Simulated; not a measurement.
`BC([SiH3])Cl` + PH₃ → `[SiH3]P` + `BCCl` at 700 K and 1 bar (ligand exchange at the Si–C bond).

Isolated molecules relaxed with PBE0-D4/def2-TZVP; ΔE leaves out vibrations. CCSD(T)/CBS is the MP2 limit (def2-TZVPP, def2-QZVPP) plus CCSD(T) − MP2 in def2-TZVPP, frozen cores. This one scheme is used for every species.

| species | CCSD(T)/CBS energy (Eh) | H − E (kJ/mol) | S (J/(mol·K)) |
| --- | --- | --- | --- |
| `BC([SiH3])Cl` | -815.28706 | 241.3 | 443.8 |
| PH₃ | -342.72256 | 91.5 | 248.3 |
| `[SiH3]P` | -633.00997 | 162.4 | 357.3 |
| `BCCl` | -525.00385 | 174.6 | 352.3 |

H − E and S are ideal-gas, rigid-rotor, harmonic terms from PBE0-D4/def2-TZVP, for one conformer and one mirror image of each species. 1 Eh = 2625.50 kJ/mol, R = 8.31446 J/(mol·K).

Q: By hand: ΔE, ΔH, ΔS and ΔG.

A: ΔE = (-633.00997) + (-525.00385) − (-815.28706) − (-342.72256) = -0.00420 Eh = -11.0 kJ/mol. Δ(H − E) = 162.4 + 174.6 − 241.3 − 91.5 = 4.2, so ΔH = -6.8 kJ/mol. ΔS = 357.3 + 352.3 − 443.8 − 248.3 = 17.5 J/(mol·K). ΔG = -6.8 − 700 × (17.5)/1000 = -19.1 kJ/mol.

Q: By hand: the equilibrium constant, and the temperature at which ΔG would vanish if ΔH and ΔS stayed fixed.

A: log₁₀ K = −ΔG/(RT ln 10) = 1.4. ΔH and −TΔS have one sign here, so there is no such temperature.

TΔS isn't small against ΔH here. A doubt of 5 kJ/mol in ΔE shifts log₁₀ K by 0.4 here. Other conformers and mirror images would add mixing entropy, several J/(mol·K) or more a flexible species. These are equilibria of isolated gas molecules and say nothing of rates. Largest T1 diagnostic: 0.013 (customary marks: 0.02 for closed shells, 0.045 for open ones).

Wall-clock times of runs on species here (4 to 10 atoms): PBE0-D4/def2-TZVPP single point (4 runs), 0.65 to 7.5 s each; PBE0-D4/def2-TZVP relaxation (4 runs), 2.5 to 69 s each; CCSD(T)/def2-TZVPP single point (4 runs), 1 s to 2.2 min each; PBE0-D4/def2-TZVP vibrational analysis (4 runs), 8.5 s to 4.4 min each. They ran on 2 threads of Arm Neoverse V1 or Intel Xeon Platinum 8259CL (where recorded). Some hosts were shared, so the times are rough. The program was a development build.
